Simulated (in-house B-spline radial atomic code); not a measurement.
The outermost shell (largest non-relativistic mean radius) with and without relativity; Dirac values are averaged over j. Computed with a B-spline radial code for spherical atoms: non-relativistic Hartree-Fock and Dirac-Hartree-Fock, averages of the configuration (point nuclei without relativity, finite nuclei with it).

For ions that NIST doesn't list, the configuration is carried over from the isoelectronic series.

```tsv
ion	configuration	outermost shell	radius non-relativistic (bohr)	radius Dirac (bohr)	radius change (%)	level non-relativistic (eV)	level Dirac (eV)	spin-orbit splitting (eV)
Br2+	[Ar] 3d10 4s2 4p3	4p	1.875	1.8666	-0.44805	-33.532	-33.59	0.6484
Sr2+	[Ar] 3d10 4s2 4p6	4p	1.5632	1.5548	-0.5382	-42.956	-43.061	1.2765
Ac2+	[Rn] 7s1	7s	4.2264	3.8486	-8.9403	-15.155	-16.677	-
Hs2+	[Rn] 5f14 6d5 7s1	7s	3.2016	2.5556	-20.175	-20.279	-26.69	-
Mc2+	[Rn] 5f14 6d10 7s2 7p1	7p	3.0162	2.7796	-7.8443	-20.965	-22.612	7.4336
```

Timing: 10 timed runs behind this needed 0.05 to 2.4 s of wall time each (median 0.64 s), on one thread (processor not recorded).
